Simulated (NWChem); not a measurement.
|  | SMILES | formula | geometry optimised at |
|---|---|---|---|
| A | O[SiH](O)[SeH] | SiH4SeO2 | PBE0/def2-SVP |
| B | [BH] | BH, singlet | B3LYP/6-31G* (spherical d) |
| C | FB(OC)C | C2H6BFO | PBE-D3(BJ)/def2-SVP |
| D | I[Te]C | CH3ITe | PBE-D3(BJ)/def2-SVP |

Rank by vertical ionisation energy (ΔSCF), lowest first, as NWChem gives it at PBE/def2-SVP; def2 core potentials past Kr. Flexible species stand in one conformer each, which need not be the lowest.

D (7.86 eV), A (9.31 eV), B (9.55 eV), C (10.69 eV)
